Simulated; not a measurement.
## Nudged elastic band run: C$_{3}$H$_{9}$BO$_{3}$

Input:

```yaml
crystal:
  periodic: [false, false, false]
  atoms:
    - { symbol: C, position_ang: [1.141559, -1.102743, 2.037267] }
    - { symbol: B, position_ang: [1.699795, -0.258688, 0.847017] }
    - { symbol: C, position_ang: [0.805404, 0.241114, -0.349782] }
    - { symbol: O, position_ang: [-0.572818, -0.246118, -0.25917] }
    - { symbol: C, position_ang: [-1.338474, 0.335963, -1.347042] }
    - { symbol: O, position_ang: [-1.405182, 1.774327, -1.093438] }
    - { symbol: O, position_ang: [-2.63678, -0.291566, -1.352901] }
    - { symbol: H, position_ang: [1.099176, -0.454204, 2.927267] }
    - { symbol: H, position_ang: [1.813158, -1.930782, 2.299423] }
    - { symbol: H, position_ang: [0.134256, -1.492735, 1.857611] }
    - { symbol: H, position_ang: [2.832925, 0.058468, 0.82961] }
    - { symbol: H, position_ang: [0.830147, 1.354217, -0.3705] }
    - { symbol: H, position_ang: [1.274422, -0.071735, -1.311198] }
    - { symbol: H, position_ang: [-0.890712, 0.117552, -2.357992] }
    - { symbol: H, position_ang: [-1.885867, 2.105399, -1.929458] }
    - { symbol: H, position_ang: [-2.923909, -0.161268, -0.382413] }
basis:
  gaussian: { orbitals: STO-3G }
hamiltonian:
  xc: pbe0
neb:
  order_check: false
  images: 7
  f_tol: 0.03
  max_iterations: 41
  final_atoms:
    - { symbol: C, position_ang: [1.40779206, -1.42157601, 1.71818189] }
    - { symbol: B, position_ang: [1.48915919, 0.00332277, 1.08411597] }
    - { symbol: C, position_ang: [0.37298734, 0.5899558, 0.13840043] }
    - { symbol: O, position_ang: [-0.74390563, -0.34581186, -0.04333845] }
    - { symbol: C, position_ang: [-1.58279076, 0.0923148, -1.144038] }
    - { symbol: O, position_ang: [-0.73921913, 0.18372332, -2.33142155] }
    - { symbol: O, position_ang: [-2.31131193, 1.32988576, -0.92634249] }
    - { symbol: H, position_ang: [1.19802195, -1.30648961, 2.79424434] }
    - { symbol: H, position_ang: [2.36686478, -1.95239385, 1.65279323] }
    - { symbol: H, position_ang: [0.6152241, -2.0418052, 1.28618518] }
    - { symbol: H, position_ang: [2.40501575, 0.70409382, 1.31954832] }
    - { symbol: H, position_ang: [0.02609658, 1.55984122, 0.56302026] }
    - { symbol: H, position_ang: [0.83880258, 0.84451052, -0.8392926] }
    - { symbol: H, position_ang: [-2.37649168, -0.69599814, -1.22781809] }
    - { symbol: H, position_ang: [-1.4279562, 0.41199382, -3.04736094] }
    - { symbol: H, position_ang: [-1.56118902, 2.02163383, -0.95257651] }
  initial_path:
    images:
      - { positions_ang: [[1.141559, -1.102743, 2.037267], [1.699795, -0.258688, 0.847017], [0.805404, 0.241114, -0.349782], [-0.572818, -0.246118, -0.25917], [-1.338474, 0.335963, -1.347042], [-1.405182, 1.774327, -1.093438], [-2.63678, -0.291566, -1.352901], [1.099176, -0.454204, 2.927267], [1.813158, -1.930782, 2.299423], [0.134256, -1.492735, 1.857611], [2.832925, 0.058468, 0.82961], [0.830147, 1.354217, -0.3705], [1.274422, -0.071735, -1.311198], [-0.890712, 0.117552, -2.357992], [-1.885867, 2.105399, -1.929458], [-2.923909, -0.161268, -0.382413]] }
      - { positions_ang: [[1.15032741, -1.09887202, 2.04556562], [1.68863315, -0.30565568, 0.80965025], [0.76731246, 0.26998452, -0.33274978], [-0.49894399, -0.30222683, -0.36701095], [-1.32515787, 0.30554348, -1.38214683], [-1.33937101, 1.73782888, -1.14720944], [-2.6145912, -0.26256, -1.29489656], [1.01055949, -0.39465917, 2.87114533], [1.84531063, -1.83772485, 2.38460434], [0.17936745, -1.56847471, 1.86057509], [2.82105865, -0.10040333, 0.72965081], [0.69532299, 1.32404553, -0.19556317], [1.2628211, 0.1315566, -1.26953958], [-0.95583213, 0.08588086, -2.40239495], [-1.84876323, 2.08647384, -1.93788852], [-2.8609539, -0.09353614, -0.32749065]] }
      - { positions_ang: [[1.15909582, -1.09500103, 2.05386424], [1.6774713, -0.35262337, 0.77228349], [0.72922092, 0.29885504, -0.31571756], [-0.42506998, -0.35833565, -0.47485191], [-1.31184174, 0.27512397, -1.41725166], [-1.27356002, 1.70133077, -1.20098088], [-2.59240239, -0.23355399, -1.23689213], [0.92194298, -0.33511435, 2.81502366], [1.87746327, -1.7446677, 2.46978568], [0.22447889, -1.64421443, 1.86353918], [2.8091923, -0.25927466, 0.62969163], [0.56049899, 1.29387407, -0.02062634], [1.2512202, 0.3348482, -1.22788117], [-1.02095227, 0.05420973, -2.4467979], [-1.81165946, 2.06754869, -1.94631903], [-2.7979988, -0.02580428, -0.2725683]] }
      - { positions_ang: [[1.16786422, -1.09113005, 2.06216286], [1.66630945, -0.39959105, 0.73491674], [0.69112938, 0.32772556, -0.29868535], [-0.35119597, -0.41444448, -0.58269286], [-1.2985256, 0.24470445, -1.45235649], [-1.20774904, 1.66483265, -1.25475231], [-2.57021359, -0.20454799, -1.17888769], [0.83332646, -0.27556952, 2.75890199], [1.9096159, -1.65161055, 2.55496702], [0.26959034, -1.71995414, 1.86650326], [2.79732595, -0.41814599, 0.52973244], [0.42567498, 1.2637026, 0.15431049], [1.2396193, 0.53813979, -1.18622275], [-1.0860724, 0.02253859, -2.49120085], [-1.77455569, 2.04862353, -1.95474955], [-2.73504369, 0.04192758, -0.21764595]] }
      - { positions_ang: [[1.17663263, -1.08725907, 2.07046148], [1.6551476, -0.44655874, 0.69754999], [0.65303784, 0.35659608, -0.28165313], [-0.27732197, -0.47055331, -0.69053382], [-1.28520947, 0.21428494, -1.48746133], [-1.14193805, 1.62833453, -1.30852375], [-2.54802478, -0.17554199, -1.12088325], [0.74470995, -0.21602469, 2.70278032], [1.94176853, -1.5585534, 2.64014836], [0.31470179, -1.79569385, 1.86946735], [2.7854596, -0.57701732, 0.42977325], [0.29085098, 1.23353114, 0.32924733], [1.22801839, 0.74143139, -1.14456434], [-1.15119253, -0.00913255, -2.5356038], [-1.73745192, 2.02969838, -1.96318007], [-2.67208859, 0.10965944, -0.1627236]] }
      - { positions_ang: [[1.23442249, -1.17083831, 1.98239158], [1.6136505, -0.33408836, 0.79419148], [0.58302521, 0.41493601, -0.17663974], [-0.39396788, -0.43936794, -0.52873498], [-1.35960479, 0.1837924, -1.4016055], [-1.04125832, 1.26718173, -1.5642482], [-2.48884657, 0.20081495, -1.07224806], [0.85803795, -0.48864092, 2.72564633], [2.04804259, -1.65701351, 2.39330958], [0.38983236, -1.85722169, 1.72364681], [2.69034864, -0.25673954, 0.65221702], [0.22466238, 1.31510866, 0.38769056], [1.13071444, 0.76720117, -1.0682464], [-1.45751732, -0.18084895, -2.20865737], [-1.66007799, 1.62527224, -2.23422528], [-2.3943637, 0.58765304, -0.36018683]] }
      - { positions_ang: [[1.29221235, -1.25441754, 1.89432169], [1.5721534, -0.22161798, 0.89083298], [0.51301259, 0.47327594, -0.07162635], [-0.5106138, -0.40818258, -0.36693613], [-1.43400012, 0.15329987, -1.31574967], [-0.94057859, 0.90602893, -1.81997265], [-2.42966835, 0.57717189, -1.02361287], [0.97136595, -0.76125715, 2.74851233], [2.15431665, -1.75547362, 2.14647079], [0.46496294, -1.91874952, 1.57782627], [2.59523768, 0.06353825, 0.87466079], [0.15847378, 1.39668618, 0.44613379], [1.03341049, 0.79297096, -0.99192847], [-1.76384211, -0.35256534, -1.88171094], [-1.58270406, 1.2208461, -2.5052705], [-2.11663881, 1.06564664, -0.55765006]] }
      - { positions_ang: [[1.35000221, -1.33799678, 1.80625179], [1.5306563, -0.10914761, 0.98747448], [0.44299997, 0.53161587, 0.03338704], [-0.62725972, -0.37699722, -0.20513729], [-1.50839544, 0.12280733, -1.22989383], [-0.83989886, 0.54487612, -2.0756971], [-2.37049014, 0.95352883, -0.97497768], [1.08469395, -1.03387338, 2.77137834], [2.26059071, -1.85393373, 1.89963201], [0.54009352, -1.98027736, 1.43200572], [2.50012671, 0.38381603, 1.09710455], [0.09228518, 1.4782637, 0.50457703], [0.93610654, 0.81874074, -0.91561053], [-2.07016689, -0.52428174, -1.55476452], [-1.50533013, 0.81641996, -2.77631572], [-1.83891391, 1.54364023, -0.75511329]] }
      - { positions_ang: [[1.40779206, -1.42157601, 1.71818189], [1.48915919, 0.00332277, 1.08411597], [0.37298734, 0.5899558, 0.13840043], [-0.74390563, -0.34581186, -0.04333845], [-1.58279076, 0.0923148, -1.144038], [-0.73921913, 0.18372332, -2.33142155], [-2.31131193, 1.32988576, -0.92634249], [1.19802195, -1.30648961, 2.79424434], [2.36686478, -1.95239385, 1.65279323], [0.6152241, -2.0418052, 1.28618518], [2.40501575, 0.70409382, 1.31954832], [0.02609658, 1.55984122, 0.56302026], [0.83880258, 0.84451052, -0.8392926], [-2.37649168, -0.69599814, -1.22781809], [-1.4279562, 0.41199382, -3.04736094], [-1.56118902, 2.02163383, -0.95257651]] }
```

Command:

```bash
$ dft run input.yaml --threads 1 --pin off --max-ram 2048MiB --backend cpu --events-out ev --progress --plain --runs-dir out
```

Output, in part (warnings, iteration lines, the closing report on the highest movable image, with atoms numbered from 0):

```
NEB end point (image 0): max|allowed force component| = 9.868e-3 eV/Å (the criterion of neb.relax_end_points is 1.000e-2)
NEB end point (image 8): max|allowed force component| = 1.180e-2 eV/Å (the criterion of neb.relax_end_points is 1.000e-2)
NEB iter   1: max|band force component| = 4.565e1 eV/Å  barrier→ = 22.9494 eV  barrier← = 22.9279 eV  Δτ_max = 0.1987 Å  (201 SCF iters)
NEB iter   2: max|band force component| = 8.579e0 eV/Å  barrier→ = 3.5832 eV  barrier← = 3.5618 eV  Δτ_max = 0.1969 Å  (199 SCF iters)
NEB iter   3: max|band force component| = 4.400e0 eV/Å  barrier→ = 1.2469 eV  barrier← = 1.2255 eV  Δτ_max = 0.2000 Å  (176 SCF iters)
NEB iter   4: max|band force component| = 1.596e0 eV/Å  barrier→ = 0.4785 eV  barrier← = 0.4570 eV  Δτ_max = 0.2000 Å  (181 SCF iters)
NEB iter   5: max|band force component| = 9.810e-1 eV/Å  barrier→ = 0.4251 eV  barrier← = 0.4037 eV  Δτ_max = 0.1980 Å  (185 SCF iters)
NEB iter   6: max|band force component| = 6.741e-1 eV/Å  barrier→ = 0.3131 eV  barrier← = 0.2916 eV  Δτ_max = 0.1994 Å  (188 SCF iters)
NEB iter   7: max|band force component| = 3.494e-1 eV/Å  barrier→ = 0.2416 eV  barrier← = 0.2201 eV  CI = image 4  Δτ_max = 0.1998 Å  (180 SCF iters)
NEB iter   8: max|band force component| = 3.857e-1 eV/Å  barrier→ = 0.2194 eV  barrier← = 0.1980 eV  CI = image 4  Δτ_max = 0.1001 Å  (180 SCF iters)
NEB iter   9: max|band force component| = 3.508e-1 eV/Å  barrier→ = 0.1995 eV  barrier← = 0.1780 eV  CI = image 4  Δτ_max = 0.1002 Å  (179 SCF iters)
NEB iter  10: max|band force component| = 2.289e-1 eV/Å  barrier→ = 0.1790 eV  barrier← = 0.1576 eV  CI = image 4  Δτ_max = 0.1000 Å  (181 SCF iters)
NEB iter  11: max|band force component| = 1.991e-1 eV/Å  barrier→ = 0.1576 eV  barrier← = 0.1361 eV  CI = image 4  Δτ_max = 0.1001 Å  (182 SCF iters)
NEB iter  12: max|band force component| = 7.667e-1 eV/Å  barrier→ = 0.1495 eV  barrier← = 0.1280 eV  CI = image 3  Δτ_max = 0.0500 Å  (180 SCF iters)
NEB iter  13: max|band force component| = 3.000e-1 eV/Å  barrier→ = 0.1567 eV  barrier← = 0.1352 eV  CI = image 4  Δτ_max = 0.0996 Å  (178 SCF iters)
NEB iter  14: max|band force component| = 9.333e-1 eV/Å  barrier→ = 0.1387 eV  barrier← = 0.1172 eV  CI = image 3  Δτ_max = 0.2000 Å  (181 SCF iters)
NEB iter  15: max|band force component| = 4.344e-1 eV/Å  barrier→ = 0.1846 eV  barrier← = 0.1632 eV  CI = image 4  Δτ_max = 0.1973 Å  (175 SCF iters)
NEB iter  16: max|band force component| = 9.634e-1 eV/Å  barrier→ = 0.1406 eV  barrier← = 0.1192 eV  CI = image 3  Δτ_max = 0.2000 Å  (181 SCF iters)
NEB iter  17: max|band force component| = 4.974e-1 eV/Å  barrier→ = 0.2140 eV  barrier← = 0.1925 eV  CI = image 4  Δτ_max = 0.1999 Å  (182 SCF iters)
NEB iter  18: max|band force component| = 7.302e-1 eV/Å  barrier→ = 0.1680 eV  barrier← = 0.1465 eV  CI = image 3  Δτ_max = 0.1002 Å  (180 SCF iters)
NEB iter  19: max|band force component| = 8.954e-1 eV/Å  barrier→ = 0.1549 eV  barrier← = 0.1334 eV  CI = image 3  Δτ_max = 0.0501 Å  (176 SCF iters)
NEB iter  20: max|band force component| = 1.815e-1 eV/Å  barrier→ = 0.1494 eV  barrier← = 0.1279 eV  CI = image 3  Δτ_max = 0.1003 Å  (174 SCF iters)
NEB iter  21: max|band force component| = 1.142e-1 eV/Å  barrier→ = 0.1475 eV  barrier← = 0.1261 eV  CI = image 3  Δτ_max = 0.0560 Å  (169 SCF iters)
NEB iter  22: max|band force component| = 6.085e-2 eV/Å  barrier→ = 0.1472 eV  barrier← = 0.1258 eV  CI = image 3  Δτ_max = 0.0121 Å  (179 SCF iters)
NEB iter  23: max|band force component| = 1.896e-2 eV/Å  barrier→ = 0.1472 eV  barrier← = 0.1257 eV  CI = image 3  Δτ_max = 0.0000 Å  (317 SCF iters)
Total energy: -9931.77063478 eV, -364.9858388322 hartree
Atom 0 at     1.244872    -1.360843     1.841036 Å, force    -0.009818     0.001996     0.002846 eV/Å
Atom 1 at     1.588077    -0.079424     1.016468 Å, force    -0.000615     0.004701     0.003484 eV/Å
Atom 2 at     0.657718     0.488548    -0.123185 Å, force     0.002626    -0.004102    -0.004629 eV/Å
Atom 3 at    -0.522323    -0.355794    -0.316369 Å, force    -0.002099     0.004361     0.002691 eV/Å
Atom 4 at    -1.393401     0.140647    -1.376227 Å, force    -0.001054    -0.005209     0.001310 eV/Å
Atom 5 at    -0.874290     1.394397    -1.901834 Å, force     0.002056     0.002879    -0.003230 eV/Å
Atom 6 at    -2.743014     0.278095    -0.861489 Å, force    -0.001496     0.000581    -0.000618 eV/Å
Atom 7 at     0.869245    -1.034635     2.825014 Å, force     0.005559    -0.002028    -0.000011 eV/Å
Atom 8 at     2.129498    -1.977828     2.042401 Å, force     0.002375    -0.000802    -0.001899 eV/Å
Atom 9 at     0.464480    -1.974341     1.378217 Å, force     0.000607    -0.000661     0.000054 eV/Å
Atom 10 at     2.565468     0.532443     1.251381 Å, force     0.001009    -0.001782    -0.000980 eV/Å
Atom 11 at     0.384241     1.537445     0.129970 Å, force     0.000233    -0.000359     0.001813 eV/Å
Atom 12 at     1.259500     0.577255    -1.055479 Å, force    -0.002237     0.001560     0.000533 eV/Å
Atom 13 at    -1.486149    -0.640634    -2.183192 Å, force     0.001644     0.000852    -0.001701 eV/Å
Atom 14 at    -1.582111     1.615842    -2.601003 Å, force    -0.000834    -0.000454     0.000252 eV/Å
Atom 15 at    -2.584711     0.836027    -0.021408 Å, force     0.002044    -0.001534     0.000085 eV/Å
Dipole moment:     0.029174     0.203188    -0.050252 e Å
```

It converged. The order of the stationary point at the top wasn't checked. Limits of this set-up: minimal basis.

Final band (atoms are numbered from 1 in the order of the input):

```
image  path coordinate (Å)  energy (eV)  dihedral C3–O4–C5–O6 (°)
    0                 0.00        0.000                       -66
    1                 1.02        0.019                       -60
    2                 2.04        0.083                       -40
    3                 3.06        0.147                        -3
    4                 3.76        0.115                        23
    5                 4.47        0.071                        40
    6                 5.18        0.046                        49
    7                 5.89        0.028                        55
    8                 6.60        0.021                        57
```

Time of the run: 23 min on 1 CPU thread of a shared host.
